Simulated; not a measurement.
C₈H₁₄MnO₆⁻, that is trans-Mn(MeOH)2(malonaldehydate)2 with one electron more. Charge -1, multiplicity 5. Geometry r2SCAN-D4/def2-SVP; atoms count from 1.

Cartesian coordinates in Å:
```
Mn -0.0693 0.2673 -0.2888
O 1.1413 -1.3838 -1.5544
C 0.2267 -2.1603 -2.2948
H 1.1223 -1.6877 -0.6016
H 0.6122 -3.1839 -2.4861
H 0.0716 -1.6700 -3.2700
H -0.7563 -2.2279 -1.7943
O -0.9200 0.9865 1.7822
C 0.0833 1.1529 2.7666
H -1.3595 0.1214 1.9311
H -0.3493 1.1631 3.7870
H 0.5697 2.1210 2.5797
H 0.8511 0.3634 2.6931
O -0.4759 1.4431 -2.0087
C 0.2392 2.3711 -2.4746
C 1.3894 2.9458 -1.8934
C 1.9553 2.5154 -0.6786
O 1.5509 1.5815 0.0708
H -0.0686 2.7988 -3.4633
H 1.8849 3.7610 -2.4312
H 2.8764 3.0610 -0.3505
O 0.6578 -1.3395 0.9460
C -0.1627 -2.0582 1.6853
C -1.5668 -2.0633 1.5855
C -2.3480 -1.3907 0.6147
O -1.8900 -0.6414 -0.3471
H 0.2981 -2.6703 2.4901
H -2.1107 -2.6744 2.3182
H -3.4532 -1.5021 0.6869
```

Single mean-field runs in def2-TZVP are fitted with def2-universal-jkfit. The relaxed charge -1 quintet is spin-contaminated (final ⟨S²⟩ up to 6.95, 6.00 for a pure state). The highest occupied level of the relaxed charge -1 quintet lies above zero (up to 0.71 eV). Its loss leaves the charge 0 sextet, which lies 0.44 eV higher (each at its own geometry, at PBE0-D4/def2-TZVP), but this difference is unsure: the quintet itself is doubtful (at the level of its geometry, ⟨S²⟩ 6.88, where a pure state has 6.00). No other spin state of charge -1 was run. The geometry of the quintet was relaxed on an unsound state (⟨S²⟩ 6.88, where a pure state has 6.00). The name describes the sextet; other states may take another shape.

(1) Estimate the Mulliken populations from the PBE0/def2-TZVP orbitals of the program.

(2) Where does the spin sit?

(3) And the Mayer bond orders between bonded heavy atoms (over 0.3)?

## Answers

(1) 
| atom | charge (e) | spin (α − β) | d electrons |
| --- | --- | --- | --- |
| Mn1 | 0.83 | 4.86 | 5.36 |
| O2 | -0.46 | 0.00 | – |
| C3 | -0.19 | 0.00 | – |
| H4 | 0.33 | 0.00 | – |
| H5 | 0.08 | 0.00 | – |
| H6 | 0.09 | 0.00 | – |
| H7 | 0.15 | 0.00 | – |
| O8 | -0.44 | 0.00 | – |
| C9 | -0.20 | 0.00 | – |
| H10 | 0.35 | 0.00 | – |
| H11 | 0.08 | 0.00 | – |
| H12 | 0.11 | 0.00 | – |
| H13 | 0.16 | 0.00 | – |
| O14 | -0.44 | 0.00 | – |
| C15 | 0.19 | 0.00 | – |
| C16 | -0.30 | 0.01 | – |
| C17 | 0.19 | 0.00 | – |
| O18 | -0.45 | -0.01 | – |
| H19 | 0.05 | 0.01 | – |
| H20 | 0.08 | 0.00 | – |
| H21 | 0.05 | 0.01 | – |
| O22 | -0.61 | -0.09 | – |
| C23 | 0.00 | -0.50 | – |
| C24 | -0.25 | 0.22 | – |
| C25 | 0.00 | -0.46 | – |
| O26 | -0.53 | -0.11 | – |
| H27 | 0.03 | 0.04 | – |
| H28 | 0.05 | -0.01 | – |
| H29 | 0.03 | 0.04 | – |
Mulliken values and Mayer orders depend strongly on the basis.

(2) Summed by element: Mn 4.86, O -0.21, C -0.74, H 0.09, of 4 unpaired in all. Largest on single atoms: Mn1 4.86, C23 -0.50, C25 -0.46.

(3) Mn1–O14 0.32 (2.12 Å); Mn1–O18 0.33 (2.12 Å); Mn1–O22 0.36 (2.15 Å); Mn1–O26 0.48 (2.04 Å); O2–C3 0.99 (1.41 Å); O8–C9 0.98 (1.42 Å); O14–C15 1.61 (1.26 Å); C15–C16 1.33 (1.41 Å); C16–C17 1.35 (1.41 Å); C17–O18 1.58 (1.26 Å); O22–C23 1.24 (1.32 Å); C23–C24 1.34 (1.41 Å); C24–C25 1.31 (1.42 Å); C25–O26 1.33 (1.30 Å).
